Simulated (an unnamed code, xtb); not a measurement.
One start relaxed at several levels (xtb for GFN2-xTB, else the unnamed code in def2-TZVP with def2 ECPs; the unnamed code runs restricted): SnCl3(CH3), start shape: square pyramidal with the centre at the apex.

```xyz
8

Sn    -0.5227     0.7535     0.8617
Cl    -0.9693     1.7294    -1.3994
Cl    -3.0037     0.4514     0.7265
Cl    -0.7299    -1.6082     1.6642
C      1.1072    -0.2133    -0.3190
H      2.0729     0.1643     0.0170
H      1.0698    -1.2931    -0.1747
H      0.9759     0.0161    -1.3764
```
Charge 0, spin multiplicity 1.

The start has about Cs symmetry, which a relaxation tends to keep; saddle points are then followed down their imaginary modes, and whether a run stops on one can hang on numerical noise. Bonds are judged by distance (1.2 times the sum of covalent radii, 1.32 for bridging hydrogen, 1.5 where pieces are held stiffly; atoms across a flat four-ring of two O, N, S or halogen bridges, and doubly bridged s-block atoms, are not joined).

```csv
level,first stationary point,lowering from it (kcal/mol),final structure,point group,Cl–Sn bonds (Å),C–Sn bonds (Å),C–H bonds (Å),lowest mode (cm⁻¹),"rough cost (core-s, shared machine)"
GFN2-xTB,very flat minimum (lowest mode 12 cm⁻¹; its symmetry is not resolved),0.0,"same bonds, tetrahedral",C3v,2.326,2.218,1.083,12,-
B3LYP (VWN5)-D3(BJ),"first-order saddle, 62i cm⁻¹",0.2,"same bonds, tetrahedral",C3v,2.332,2.134,1.088,65,2000
```
